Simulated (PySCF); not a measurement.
Species: C5H7FOSi.
SMILES with atom numbers: `[CH:1]#[C:2][Si@@H:3]([CH3:4])[C@@H:5]([F:6])[CH:7]=[O:8]` (hydrogens: H9 on C1; H10 on Si3; H11, H12, H13 on C4; H14 on C5; H15 on C7)

Computed geometry: GFN2-xTB, gas phase.

Question: List the bond lengths, angles and torsions at this level.

Answer: 
```json
{"bond": "C1≡C2", "length (Å)": "1.203"}
{"bond": "C2–Si3", "length (Å)": "1.850"}
{"bond": "Si3–C4", "length (Å)": "1.892"}
{"bond": "Si3–C5", "length (Å)": "1.960"}
{"bond": "C5–F6", "length (Å)": "1.382"}
{"bond": "C5–C7", "length (Å)": "1.473"}
{"bond": "C7=O8", "length (Å)": "1.205"}
{"bond": "C1–H9", "length (Å)": "1.052"}
{"bond": "Si3–H10", "length (Å)": "1.467"}
{"bond": "C4–H11, C4–H12, C4–H13", "length (Å)": "1.087"}
{"bond": "C5–H14", "length (Å)": "1.093"}
{"bond": "C7–H15", "length (Å)": "1.107"}
```

Bonds in one row agree within 0.01 Å and their mean is given. A selection of angles:
```json
{"angle": "C1–C2–Si3", "degrees": "178.7"}
{"angle": "C2–Si3–C4", "degrees": "112.7"}
{"angle": "C2–Si3–C5", "degrees": "103.5"}
{"angle": "C4–Si3–C5", "degrees": "107.3"}
{"angle": "Si3–C5–F6", "degrees": "109.1"}
{"angle": "Si3–C5–C7", "degrees": "109.4"}
{"angle": "F6–C5–C7", "degrees": "110.5"}
{"angle": "C5–C7–O8", "degrees": "124.9"}
```

Dihedral angles: C2–Si3–C5–F6 56° (synclinal); Si3–C5–C7–O8 70° (synclinal).

The 3 C–Si bonds span 1.850 Å (C2–Si3, drawn single) to 1.960 Å (Si3–C5, drawn single), a spread of 0.110 Å. The 2 C–C bonds span 1.203 Å (C1≡C2, drawn triple) to 1.473 Å (C5–C7, drawn single), a spread of 0.270 Å. Of the pairs four or more bonds apart, O8···H13 is among the closest relative to their van der Waals radii: 2.59 Å, 95 % of the sum of Bondi's values. Si3 (SiH silicon) is distorted tetrahedral (angles from 103.5° to 115.1°).

Point group: C1 (no symmetry element, even within 0.4 Å). No frequency check. The numbers are those of one conformer.

Timing: the TDDFT PBE0/def2-SVPD run behind this (15 atoms in its input) took 43 s of wall time on one thread of Arm Neoverse V1, with a peak memory of 0.91 GiB. The host was shared with other jobs.
